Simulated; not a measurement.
Removal energies from the einsteinium ion Es5+, [Rn] 5f8, by Delta-SCF beside the eigenvalue of the level emptied. All-electron calculation, scalar-relativistic Kohn-Sham, BLYP, spin-polarised, spherical densities, finite nucleus; Fermi nuclear charge, rms radius of each element as measured or else 0.836 A^(1/3) + 0.57 fm. Program: a radial shooting solver on a logarithmic mesh with Libxc functionals. Open shells are filled with parallel spins first.

removed from         final configuration  Delta-SCF (eV)  -eigenvalue (eV)
5f                              [Rn] 5f7          74.440            65.375
6p                          [Hg] 5f8 6p5          87.051            80.176
6s            [Xe] 4f14 5d10 5f8 6s1 6p6          124.91            117.01
5d             [Xe] 4f14 5d9 5f8 6s2 6p6          206.17            195.74

Run times: 5 timed runs behind this took 0.24 to 0.28 s of wall time each (median 0.25 s), on one thread (processor not recorded).
